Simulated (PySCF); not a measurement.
C2H4BFO2, SMILES CC(=O)OBF. Heavy atoms are numbered as in [BH:1]([F:2])[O:4][C:5]([CH3:6])=[O:7]. Hydrogens are named by the atom that carries them.

Geometry optimised at B3LYP-D3(BJ)/def2-SVP. The structure was generated by enumeration, and PubChem lists no compound with its InChIKey, so it may never have been made. Other conformers were not sampled.

The numbers are results of B3LYP/def2-TZVP (PySCF), not measurements.

ESP charges are fitted to the potential on shells at 1.4 to 2.0 van der Waals radii. Atomic charges (e), one atom of each kind:

| atom | ESP fit | Mulliken | Löwdin | meta-Löwdin |
|---|---|---|---|---|
| B1 (BH) | 0.65 | ___ | -0.67 | 0.48 |
| F2 | -0.28 | -0.23 | 0.34 | -0.28 |
| H on B1 | -0.12 | -0.02 | 0.05 | 0.00 |
| O4 | -0.54 | -0.29 | 0.39 | -0.38 |
| C5 | 0.93 | ___ | -0.43 | 0.54 |
| C6 (CH3) | -0.76 | ___ | -0.25 | -0.37 |
| O7 | -0.51 | ___ | 0.16 | -0.40 |
| H on C6 | 0.20 | 0.14 | 0.14 | 0.14 |

**Question.** What belongs in the gaps? (An estimate is asked for; the answer gives what the named calculation found.)

**Answer.** 
- B1 (BH), Mulliken: 0.39
- C5, Mulliken: 0.34
- C6 (CH3), Mulliken: -0.33
- O7, Mulliken: -0.26

Computed Mayer and Wiberg (Löwdin basis) orders of the bonds:
| bond | Mayer | Wiberg |
|---|---|---|
| B1–F2 | 1.23 | 2.13 |
| B1–O4 | 1.20 | 1.81 |
| O4–C5 | 1.00 | 1.44 |
| C5–C6 | 0.98 | 1.26 |
| C5–O7 | 2.10 | 2.73 |
